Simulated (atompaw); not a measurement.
Be: PAW (atompaw) pseudisation with PBE, scalar-relativistic reference atom.

| Property | Result |
| --- | --- |
| Element | beryllium (Be) |
| Generator | atompaw 4.2.0.5 |
| Type | PAW |
| Functional | PBE |
| Relativity | scalar-relativistic |
| Frozen core | none |
| Valence charge | 4 |
| Reference configuration | 1s2 2s2 2p0 |
| Partial waves | 1s (bound): rc 0.50 bohr; 2s (bound): rc 0.70 bohr; 2p (bound, empty): rc 3.00 bohr; 2p channel at 1.95 Ry: rc 3.00 bohr; 3d channel at 0.4 Ry: rc 3.00 bohr; 3d channel at 2.9 Ry: rc 3.00 bohr |
| Local potential | bessel scheme, radius 2.10 bohr |
| Core correction | none |
| Augmentation charge | gaussian compensation charge, radius 2.35 bohr; PAW radius 3.00 bohr; waves and projectors: modrrkj vanderbiltortho |

**Question.** Does the generator finish with these settings?

**Answer.** Yes, a potential is produced.

**Question.** Estimate the cutoffs (Ry, on a coarse ladder) from which the occupation-weighted sum of valence levels, in a spherical-Bessel basis at the reference potential, stays within 10 and 1 mRy of its value at 400 Ry.

**Answer.** 160 Ry and 300 Ry.

**Question.** What does a ghost test show?

**Answer.** No extra level below or beside the all-electron valence levels (s, p, d, f tested).

**Question.** Is the overlap operator S = 1 + Σ q|β⟩⟨β| positive definite (Bessel basis up to 400 Ry)?

**Answer.** Yes: its lowest eigenvalue is 0.92 (s channel).

**Question.** Which valence shell sets the plane-wave cutoff?

**Answer.** 1s: its level needs 200 Ry to come within 1 mRy, against 80 Ry for 2s.

The atompaw run behind this took 0.88 s of wall time on one thread (processor not recorded).
